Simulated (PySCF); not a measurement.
The PySCF input:
```python
from pyscf import gto, scf, dft

mol = gto.Mole()
mol.atom = '''
    C     1.32517045    0.17996425   -0.00948946
    C     0.06095864    0.44136230   -0.01602886
    H     2.25652235    0.69360547   -0.03009773
    H    -0.31124892    1.47566041   -0.05242127
    C    -1.04589578   -0.57280156    0.02299841
    H    -0.64250733   -1.58055333    0.05836424
    H    -1.67008190   -0.40821458    0.90058097
    H    -1.67408412   -0.47164793   -0.86130678
'''
mol.basis = 'def2-sv(p)'
mol.spin = 1
mol.verbose = 4
mol.build()

mf = dft.UKS(mol)
mf.xc = 'mn15'
mf.kernel()
```

What is the computed HOMO energy (MN15/def2-SV(P) (PySCF))?

-6.96 eV

What is the computed <S^2> (MN15/def2-SV(P))?

0.763

What is the computed number of basis functions (MN15/def2-SV(P))?

52

What dipole moment does MN15/def2-SV(P) give?

0.65 D

Estimate the total energy that MN15/def2-SV(P) returns for this input.

-116.9377 Eh

These values belong to the state on which the SCF converged, which isn't shown to be the lowest.
